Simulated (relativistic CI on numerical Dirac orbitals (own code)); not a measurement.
**Sensitivity of the levels of Bh XIX to α and to the nuclear radius**

Method of calculation: Dirac-Coulomb-Breit CI, orbitals from a KLI potential per configuration, derivatives by finite differences, unscaled Slater integrals, QED left out (own radial code, finite nucleus).

Configurations in the expansion (outside the closed core [Xe] 4f14 5d10): 5f8 6s2 6p, 5f10 6s. The list is cut by size and lacks configurations that can hold low levels.

With x = (α/α₀)² − 1 an excitation energy changes as ω = ω₀ + qx; K = 2q/ω₀ is the relative enhancement. Terms are leading LS components, so labels can repeat. The field-shift factor is F = δν/δ⟨r²⟩ for the transition from the lowest level.

Lowest level 5f8 6s2 6p 6F°_11/2.

```
              Level  ω₀ (cm⁻¹)  q (cm⁻¹)  F (GHz/fm²)
5f8 6s2 6p 6G°_13/2     8549.2      5346        -10.7
 5f8 6s2 6p 4D°_7/2     8711.7     -3201        -4.24
 5f8 6s2 6p 4F°_9/2    14490.6     442.3        -6.63
 5f8 6s2 6p 8F°_9/2    19575.8     22270         16.7
 5f8 6s2 6p 4P°_3/2    22726.4      4493         1.22
 5f8 6s2 6p 8G°_5/2    25043.3     12370         9.42
5f8 6s2 6p 6G°_11/2    28993.8     15660         10.5
 5f8 6s2 6p 6D°_5/2    30404.7     18120          2.3
 5f8 6s2 6p 6F°_1/2    33406.4     22400         20.1
 5f8 6s2 6p 8G°_7/2    34183.0     22330         13.4
5f8 6s2 6p 4L°_13/2    39824.7     12500         6.89
5f8 6s2 6p 6F°_11/2    40871.1     29620         1.29
 5f8 6s2 6p 6F°_3/2    41194.5     29810         12.7
```

At this charge energies of transitions that change n are usually good to better than 1 %, and those within a shell (Δn = 0) to a few per cent. Terms inside the open d or f shell come out 10 to 20 % too wide with unscaled integrals.

(1) Which transition from the lowest level has the largest |K|?

Answers

(1) 5f8 6s2 6p 8F°_9/2 at 19575.8 cm⁻¹, K = 2.28.
